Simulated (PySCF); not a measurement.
A geometry optimisation, step by step.

C₂H₁₁NSSi₂.
Bonds: C1–C2, C2–S3, S3–Si4, Si4–N5, N5–Si6. Hydrogens: H7, H8, H9 on C1; H10, H11 on C2; H12, H13 on Si4; H14 on N5; H15, H16, H17 on Si6.

Method: PBE0-D3(BJ)/def2-SVP geometry optimisation, gas phase (PySCF 2.14.0); density fitting, grid level 1; the optimiser is geomeTRIC in internal coordinates, started from a GFN2-xTB structure. 8 of its 18 geometries are shown. The frame can shift and turn from step to step; on so coarse a grid that alone can change the energy by a few meV, and forces under 0.02 eV/Å are noise.

Step 0: E = -30310.0860 eV, largest atomic force 0.875 eV/Å
```
atom  x, y, z in Å  |  force x, y, z in eV/Å
C1     -3.019   -0.351    0.415    0.139   0.462  -0.226
C2     -2.356    0.901   -0.125    0.208  -0.438   0.400
S3     -0.781    1.275    0.721    0.067   0.226   0.180
Si4     0.529   -0.103   -0.259   -0.293   0.673   0.477
N5      2.093    0.349    0.281    0.125  -0.060  -0.050
Si6     3.592   -0.439   -0.083   -0.601   0.282   0.240
H7     -3.984   -0.496   -0.067   -0.422  -0.139  -0.186
H8     -3.174   -0.258    1.487   -0.074  -0.043   0.426
H9     -2.401   -1.226    0.229    0.191  -0.403  -0.026
H10    -2.985    1.774    0.047   -0.166   0.333  -0.058
H11    -2.150    0.816   -1.191   -0.070   0.086  -0.435
H12     0.378    0.082   -1.702   -0.097  -0.113  -0.683
H13     0.198   -1.478    0.114   -0.101  -0.669  -0.016
H14     2.124    1.078    0.973    0.000   0.319   0.281
H15     3.585   -0.704   -1.519    0.206  -0.216  -0.639
H16     4.640    0.496    0.318    0.613   0.259   0.093
H17     3.704   -1.704    0.649    0.276  -0.558   0.222
```

Step 2: E = -30310.2153 eV, largest atomic force 0.061 eV/Å
```
atom  x, y, z in Å  |  force x, y, z in eV/Å
C1     -2.954   -0.180    0.321    0.001  -0.007   0.009
C2     -2.268    1.080   -0.169   -0.011   0.026  -0.025
S3     -0.691    1.450    0.691    0.006  -0.021   0.027
Si4     0.617    0.105   -0.339   -0.028  -0.038  -0.029
N5      2.215    0.532    0.184   -0.013   0.000   0.019
Si6     3.720   -0.266   -0.180    0.056  -0.021   0.015
H7     -3.921   -0.314   -0.190    0.000   0.001  -0.004
H8     -3.140   -0.131    1.404    0.001   0.005  -0.004
H9     -2.344   -1.074    0.128    0.000   0.001  -0.005
H10    -2.892    1.968    0.013   -0.005  -0.006   0.007
H11    -2.080    1.045   -1.254    0.001  -0.002   0.005
H12     0.428    0.260   -1.818   -0.007   0.036   0.009
H13     0.316   -1.332   -0.037    0.025   0.012   0.012
H14     2.267    1.298    0.849   -0.001   0.009  -0.031
H15     3.755   -0.623   -1.632   -0.014  -0.005   0.002
H16     4.837    0.671    0.141   -0.005   0.009  -0.009
H17     3.933   -1.530    0.595   -0.006   0.003   0.003
```

Step 5: E = -30310.2526 eV, largest atomic force 0.701 eV/Å
```
atom  x, y, z in Å  |  force x, y, z in eV/Å
C1     -2.981   -0.145    0.016    0.059   0.292  -0.058
C2     -2.172    1.138    0.117    0.097  -0.315   0.187
S3     -0.654    0.984    1.147   -0.275   0.037  -0.037
Si4     0.590   -0.161   -0.164    0.302   0.606   0.181
N5      2.170    0.544    0.028    0.042  -0.456  -0.089
Si6     3.734   -0.195   -0.214   -0.510   0.154   0.121
H7     -3.893    0.040   -0.570   -0.074  -0.042  -0.018
H8     -3.272   -0.511    1.009   -0.003  -0.032   0.081
H9     -2.416   -0.940   -0.490    0.056  -0.064  -0.030
H10    -2.752    1.928    0.607   -0.079   0.114   0.065
H11    -1.881    1.512   -0.872    0.019   0.042  -0.135
H12     0.037    0.052   -1.536   -0.128  -0.212  -0.068
H13     0.648   -1.600    0.205    0.047  -0.137  -0.160
H14     2.173    1.516    0.310   -0.082   0.174   0.028
H15     3.567   -1.267   -1.233    0.104  -0.080  -0.081
H16     4.650    0.876   -0.690    0.210  -0.034  -0.026
H17     4.250   -0.813    1.040    0.215  -0.047   0.041
```

Step 7: E = -30310.3068 eV, largest atomic force 0.077 eV/Å
```
atom  x, y, z in Å  |  force x, y, z in eV/Å
C1     -2.988   -0.161   -0.001   -0.016  -0.033  -0.006
C2     -2.210    1.128    0.166   -0.008   0.031   0.007
S3     -0.685    0.955    1.167    0.053  -0.004  -0.010
Si4     0.601   -0.079   -0.207   -0.043  -0.025   0.038
N5      2.189    0.591   -0.033   -0.040   0.066  -0.010
Si6     3.729   -0.214   -0.161    0.061  -0.029   0.034
H7     -3.925    0.019   -0.553    0.012   0.005   0.012
H8     -3.240   -0.598    0.977    0.006  -0.005  -0.013
H9     -2.408   -0.908   -0.565   -0.008   0.001   0.009
H10    -2.803    1.876    0.715    0.009  -0.004  -0.030
H11    -1.949    1.572   -0.808    0.000  -0.011   0.018
H12    -0.028    0.105   -1.557    0.002   0.015   0.004
H13     0.729   -1.543    0.057   -0.009  -0.001  -0.036
H14     2.204    1.590    0.159    0.040  -0.042  -0.019
H15     3.568   -1.423   -1.024   -0.018   0.019   0.011
H16     4.726    0.714   -0.778   -0.021   0.001  -0.003
H17     4.286   -0.663    1.156   -0.018   0.018  -0.006
```

Step 10: E = -30310.3250 eV, largest atomic force 0.117 eV/Å
```
atom  x, y, z in Å  |  force x, y, z in eV/Å
C1     -2.988   -0.213    0.035    0.016  -0.014   0.014
C2     -2.205    1.064    0.265   -0.024  -0.020  -0.008
S3     -0.627    0.819    1.162   -0.030   0.025   0.026
Si4     0.601    0.014   -0.400    0.021  -0.070  -0.066
N5      2.207    0.635   -0.226    0.061  -0.017  -0.098
Si6     3.716   -0.219   -0.029   -0.003   0.006  -0.015
H7     -3.961    0.008   -0.434   -0.008  -0.001  -0.007
H8     -3.172   -0.739    0.983   -0.007   0.007   0.005
H9     -2.444   -0.903   -0.628   -0.001   0.009  -0.008
H10    -2.773    1.767    0.893    0.005  -0.005   0.019
H11    -1.994    1.582   -0.684    0.005   0.002  -0.008
H12    -0.092    0.398   -1.674    0.041   0.064   0.013
H13     0.750   -1.471   -0.392   -0.015  -0.001   0.065
H14     2.282    1.649   -0.207   -0.042   0.027   0.053
H15     3.498   -1.640   -0.424   -0.009  -0.010   0.014
H16     4.765    0.391   -0.904    0.001  -0.003  -0.004
H17     4.234   -0.183    1.375   -0.009   0.001   0.004
```

Step 12: E = -30310.3332 eV, largest atomic force 0.059 eV/Å
```
atom  x, y, z in Å  |  force x, y, z in eV/Å
C1     -2.947   -0.280    0.090    0.006   0.007   0.002
C2     -2.227    1.045    0.240    0.007  -0.014  -0.011
S3     -0.607    0.919    1.089   -0.007   0.021   0.013
Si4     0.610    0.144   -0.499    0.003  -0.011  -0.024
N5      2.242    0.673   -0.272    0.053  -0.021  -0.013
Si6     3.680   -0.269    0.025   -0.031   0.011   0.000
H7     -3.947   -0.130   -0.349   -0.001  -0.001  -0.006
H8     -3.067   -0.777    1.064   -0.002   0.004   0.002
H9     -2.391   -0.967   -0.568    0.000  -0.003  -0.003
H10    -2.809    1.745    0.858   -0.002  -0.004   0.012
H11    -2.073    1.531   -0.737   -0.005   0.010   0.000
H12    -0.016    0.654   -1.763    0.000   0.003   0.003
H13     0.668   -1.346   -0.554    0.001  -0.002   0.007
H14     2.369    1.681   -0.222   -0.037   0.015   0.018
H15     3.368   -1.688   -0.308    0.001  -0.006   0.001
H16     4.804    0.220   -0.832    0.006  -0.009  -0.002
H17     4.138   -0.196    1.449    0.008  -0.001   0.001
```

Step 15: E = -30310.3349 eV, largest atomic force 0.043 eV/Å
```
atom  x, y, z in Å  |  force x, y, z in eV/Å
C1     -2.910   -0.269    0.067   -0.004  -0.001  -0.004
C2     -2.224    1.069    0.253   -0.001   0.006   0.005
S3     -0.595    0.964    1.086    0.014  -0.004  -0.015
Si4     0.598    0.141   -0.500   -0.002   0.008   0.021
N5      2.238    0.659   -0.297   -0.041   0.015  -0.002
Si6     3.662   -0.289    0.035    0.018  -0.011   0.000
H7     -3.914   -0.132   -0.367    0.002   0.002   0.002
H8     -3.015   -0.795    1.027    0.000  -0.002  -0.001
H9     -2.341   -0.924   -0.612    0.000   0.000   0.002
H10    -2.819    1.730    0.900    0.000   0.000  -0.003
H11    -2.094    1.592   -0.709    0.001   0.000   0.003
H12    -0.030    0.639   -1.767   -0.003  -0.010  -0.006
H13     0.637   -1.350   -0.521   -0.001   0.000  -0.010
H14     2.357    1.670   -0.258    0.024  -0.010   0.012
H15     3.312   -1.719   -0.206   -0.002   0.003   0.001
H16     4.787    0.112   -0.866   -0.003  -0.001  -0.001
H17     4.146   -0.139    1.444   -0.003   0.005  -0.003
```

Step 17: E = -30310.3352 eV, largest atomic force under 0.02 eV/Å
```
atom  x, y, z in Å  |  force x, y, z in eV/Å
C1     -2.903   -0.253    0.057    0.002  -0.002   0.002
C2     -2.219    1.084    0.261   -0.003   0.002   0.001
S3     -0.587    0.973    1.088   -0.003  -0.004   0.003
Si4     0.593    0.132   -0.496    0.007   0.002  -0.014
N5      2.235    0.646   -0.303   -0.012  -0.001   0.008
Si6     3.658   -0.304    0.034    0.003  -0.004  -0.006
H7     -3.907   -0.111   -0.374   -0.002   0.001   0.001
H8     -3.007   -0.792    1.010    0.000   0.001   0.000
H9     -2.333   -0.897   -0.631   -0.001   0.002  -0.001
H10    -2.814    1.734    0.920    0.001   0.003   0.000
H11    -2.094    1.622   -0.692    0.001  -0.002  -0.002
H12    -0.040    0.618   -1.766    0.001   0.002   0.001
H13     0.626   -1.359   -0.511    0.001   0.000   0.005
H14     2.361    1.656   -0.265    0.003   0.002   0.003
H15     3.293   -1.737   -0.161    0.000  -0.001   0.002
H16     4.773    0.061   -0.893    0.000  -0.002  -0.001
H17     4.160   -0.113    1.431    0.000   0.001  -0.001
```

**Question.** Summarise the path.

**Answer.** The energy falls by 5.75 kcal/mol from step 0 to step 17; nine tenths of that is first reached at step 8. It falls at every step. The largest force goes from 0.875 to under 0.02 eV/Å. Among the bonds Si4–H12 changes most, from 1.463 to 1.499 Å; the atoms move by 0.928 Å rms after alignment.

**Question.** Follow the three bonds and two angles with the largest change from start to end.

**Answer.** 
```csv
step,E above end (kcal/mol),largest force (eV/Å),Si4–H12 (Å),Si6–H16 (Å),Si6–H17 (Å),N5–Si4–H13 (°),N5–Si6–H16 (°)
0,5.75,0.875,1.463,1.460,1.466,111.9,105.8
1,2.90,0.213,1.501,1.496,1.501,110.8,108.8
2,2.76,0.061,1.499,1.493,1.498,111.1,108.3
3,2.66,0.083,1.498,1.492,1.496,111.1,108.0
4,2.25,0.462,1.495,1.489,1.492,110.6,107.2
5,1.90,0.701,1.494,1.487,1.490,109.2,106.9
6,1.25,0.475,1.496,1.490,1.492,108.0,107.8
7,0.65,0.077,1.500,1.495,1.498,106.4,109.4
8,0.57,0.093,1.501,1.496,1.498,105.8,109.6
9,0.43,0.092,1.501,1.496,1.498,105.6,109.8
10,0.23,0.117,1.501,1.496,1.497,105.3,109.9
11,0.10,0.101,1.500,1.496,1.497,105.7,110.1
12,0.04,0.059,1.500,1.496,1.497,105.8,110.2
13,0.03,0.021,1.499,1.496,1.497,105.9,110.3
14,0.01,0.028,1.499,1.496,1.497,105.9,110.5
15,0.01,0.043,1.499,1.496,1.497,106.0,110.7
16,0.00,0.036,1.499,1.496,1.497,106.0,110.8
17,0.00,under 0.02,1.499,1.496,1.497,106.0,110.8
```

What follows is the cost of the whole optimisation. Time: 2.8 min; peak memory 0.67 GiB. Hardware: an Arm Neoverse V2 with one thread, shared host with 96 logical CPUs at a one-minute load of 78.
